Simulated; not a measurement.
A nudged elastic band was laid between two geometries of ClHS$_{2}$Si (5 atoms, charge 0, multiplicity 1).

Method: RKS B3LYP-D4/def2-SVP.

| Property | Result |
| --- | --- |
| movable images | 9 |
| climbing image | yes |
| spring | 5.0 eV/Å² |
| optimiser | quadratic models (default) |
| start path | through a guess of the saddle point |
| force threshold | 0.05 eV/Å |
| iteration limit | 53 |
| end points | relaxed |

Initial state:

```xyz
5
Properties=species:S:1:pos:R:3
Cl 1.355 -0.133 1.692
Si 0.012 0.258 0.186
S -1.250 -1.288 -0.493
S 0.411 -0.455 -1.758
H -0.528 1.618 0.374
```

Final state:

```xyz
5
Properties=species:S:1:pos:R:3
Cl 1.680 -0.905 1.706
Si 1.004 0.696 0.481
S -1.263 -0.272 -0.145
S 0.416 -0.391 -1.432
H -1.837 0.873 -0.611
```

Problem. Which bonds break or form, and what moves?

Solution. Bonds broken: Si2–H5. Bonds formed: S3–H5.

Problem. Give the energies along the band, and the barrier.

Solution. The run converged. The highest image is number 5 of 0 to 10, 166.3 kJ/mol above the first end and 89.1 kJ/mol above the last; the last end lies 77.1 kJ/mol above the first. A vibrational analysis at the climbing image gives one clearly imaginary mode, 787i cm⁻¹: a first-order saddle point. The orbitals stay closed-shell, which can raise the energy where a bond breaks towards radicals; this wasn't checked here.

```json
{"image": "0", "path coordinate (Å)": "0.00", "energy (kJ/mol)": "0.0", "Si2–H5 (Å)": "1.48", "S3–H5 (Å)": "3.12"}
{"image": "1", "path coordinate (Å)": "0.27", "energy (kJ/mol)": "9.9", "Si2–H5 (Å)": "1.47", "S3–H5 (Å)": "2.89"}
{"image": "2", "path coordinate (Å)": "0.53", "energy (kJ/mol)": "46.0", "Si2–H5 (Å)": "1.46", "S3–H5 (Å)": "2.61"}
{"image": "3", "path coordinate (Å)": "0.80", "energy (kJ/mol)": "102.5", "Si2–H5 (Å)": "1.46", "S3–H5 (Å)": "2.35"}
{"image": "4", "path coordinate (Å)": "1.07", "energy (kJ/mol)": "149.9", "Si2–H5 (Å)": "1.50", "S3–H5 (Å)": "2.11"}
{"image": "5", "path coordinate (Å)": "1.33", "energy (kJ/mol)": "166.3", "Si2–H5 (Å)": "1.59", "S3–H5 (Å)": "1.85"}
{"image": "6", "path coordinate (Å)": "1.67", "energy (kJ/mol)": "143.7", "Si2–H5 (Å)": "1.85", "S3–H5 (Å)": "1.50"}
{"image": "7", "path coordinate (Å)": "2.00", "energy (kJ/mol)": "122.1", "Si2–H5 (Å)": "2.21", "S3–H5 (Å)": "1.38"}
{"image": "8", "path coordinate (Å)": "2.34", "energy (kJ/mol)": "103.2", "Si2–H5 (Å)": "2.50", "S3–H5 (Å)": "1.36"}
{"image": "9", "path coordinate (Å)": "2.67", "energy (kJ/mol)": "84.6", "Si2–H5 (Å)": "2.77", "S3–H5 (Å)": "1.36"}
{"image": "10", "path coordinate (Å)": "3.00", "energy (kJ/mol)": "77.1", "Si2–H5 (Å)": "3.05", "S3–H5 (Å)": "1.36"}
```

Problem. What is the geometry of the highest image?

Solution. 
```xyz
5
Properties=species:S:1:pos:R:3
Cl 1.466 -0.299 1.760
Si 0.562 0.660 0.149
S -1.407 -0.715 -0.508
S 0.381 -0.588 -1.614
H -1.002 0.942 0.214
```

Problem. What are the harmonic wavenumbers there?

Solution. 787i, 119, 176, 266, 428, 523, 562, 770, 1701 cm⁻¹.

The band took 7 iterations and about 2.6 core-minutes.

Run time: 2.6 min on 1 thread of Arm Neoverse V2, with other jobs on the host, peak memory 0.16 GiB.
